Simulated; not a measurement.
Ionisation ladder of antimony, from Sb22+ to Sb43+. Each ion is in the ground configuration listed by NIST, and IE = E(next ion) - E(this ion). All-electron calculation, scalar-relativistic Kohn-Sham, BLYP, spin-polarised, spherical densities, finite nucleus; open shells are filled with parallel spins first (spin-orbit coupling, left out, can overturn this in heavy ions); Fermi nuclear charge, rms radius 4.6802 fm. Program: a radial shooting solver on a logarithmic mesh with Libxc functionals.

species  configuration  E (hartree)  IE, Delta-SCF (eV)  -e(HOMO) (eV)     HOMO  <r> HOMO (bohr)  IE, NIST (eV)       kind  error (eV)
Sb22+    [Ar] 3d10 4s1  -6266.87686              697.82         682.45    4s up            0.685          693.3  semi-emp.        +4.6
Sb23+        [Ar] 3d10  -6241.23261              1218.2         1182.6       3d            0.296           1214     theory        +4.2
Sb24+         [Ar] 3d9  -6196.46540              1291.0         1254.8  3d down            0.292           1285     theory        +6.0
Sb25+         [Ar] 3d8  -6149.02071              1365.2         1328.3  3d down            0.288           1360     theory        +5.2
Sb26+         [Ar] 3d7  -6098.85208              1440.5         1403.0  3d down            0.285           1441     theory        -0.5
Sb27+         [Ar] 3d6  -6045.91634              1516.8         1478.9  3d down            0.281           1518     theory        -1.2
Sb28+         [Ar] 3d5  -5990.17474              1616.9         1577.2    3d up            0.276           1606     theory       +10.9
Sb29+         [Ar] 3d4  -5930.75627              1698.0         1657.7    3d up            0.273           1698     theory        0.0
Sb30+         [Ar] 3d3  -5868.35761              1780.2         1739.4    3d up            0.270           1781     theory        -0.8
Sb31+         [Ar] 3d2  -5802.93542              1863.6         1822.2    3d up            0.267           1869     theory        -5.4
Sb32+         [Ar] 3d1  -5734.45036              1947.8         1906.1    3d up            0.264           1954     theory        -6.2
Sb33+             [Ar]  -5662.86863              2212.0         2175.2       3p            0.294           2190     theory       +22.0
Sb34+     [Ne] 3s2 3p5  -5581.57827              2287.0         2250.3  3p down            0.291           2266     theory       +21.0
Sb35+     [Ne] 3s2 3p4  -5497.53318              2361.2         2325.0  3p down            0.289           2349     theory       +12.2
Sb36+     [Ne] 3s2 3p3  -5410.75960              2459.8         2421.4    3p up            0.287           2428     theory       +31.8
Sb37+     [Ne] 3s2 3p2  -5320.36496              2537.7         2499.5    3p up            0.285           2567     theory       -29.3
Sb38+     [Ne] 3s2 3p1  -5227.10683              2614.5         2577.1    3p up            0.283           2654     theory       -39.5
Sb39+         [Ne] 3s2  -5131.02438              2823.7         2790.4       3s            0.291           2815     theory        +8.7
Sb40+         [Ne] 3s1  -5027.25436              2908.1         2873.7    3s up            0.289         2900.0  semi-emp.        +8.1
Sb41+             [Ne]  -4920.38304              6804.3         6700.0       2p            0.105           6714     theory       +90.3
Sb42+     [He] 2s2 2p5  -4670.32847              7016.5         6912.6  2p down            0.104           6929     theory       +87.5
Sb43+     [He] 2s2 2p4  -4412.47671              7225.7         7123.8  2p down            0.103           7167     theory       +58.7

Reference values: NIST Atomic Spectra Database (exp. = measured, semi-emp. = semi-empirical, theory = theoretical value adopted there). The ionisation energy per charge of the ion left behind rises most, in proportion, at Sb41+ ([Ne]), from 70.930 to 162.01 eV. Open shells are spherical and high-spin; term and fine-structure splittings are not resolved. Spin-orbit splitting is averaged out at the scalar-relativistic level.

Cost: 23 timed runs behind this needed 0.08 to 0.17 s of wall time each (median 0.12 s), on one thread (processor not recorded).
